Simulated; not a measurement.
One start relaxed at several levels (unnamed code in def2-TZVP with def2 ECPs; PBE unrestricted, r2SCAN unrestricted, B3LYP (VWN5) unrestricted, PBE0 unrestricted): SiI4, multiplicity 1.

```xyz
5

I      2.2248    -1.0018     0.4508
Si    -0.0070     0.0076    -0.0498
I     -1.4311    -1.6330    -1.1634
I     -1.0783     0.6316     2.1718
I      0.2915     1.9955    -1.4094
```
Charge 0, spin multiplicity 1.

Bonds are judged by distance (1.2 times the sum of covalent radii, 1.32 for bridging hydrogen, 1.5 where pieces are held stiffly; atoms across a flat four-ring of two O, N, S or halogen bridges, and doubly bridged s-block atoms, are not joined).

```tsv
level	first stationary point	lowering from it (kcal/mol)	final structure	point group	I–Si bonds (Å)	lowest mode (cm⁻¹)	rough cost (core-s, shared machine)
PBE	minimum	0.0	same bonds, tetrahedral	Td	2.454	55	400
r2SCAN	minimum	0.0	same bonds, tetrahedral	Td	2.439	59	800
B3LYP (VWN5)	minimum	0.0	same bonds, tetrahedral	Td	2.459 to 2.460	57	1000
PBE0	minimum	0.0	same bonds, tetrahedral	Td	2.431	58	1000
```

No other multiplicity that converged ends lower. At the end point <S²> = 0.00. Spin–orbit coupling is left out, which matters for heavy atoms.
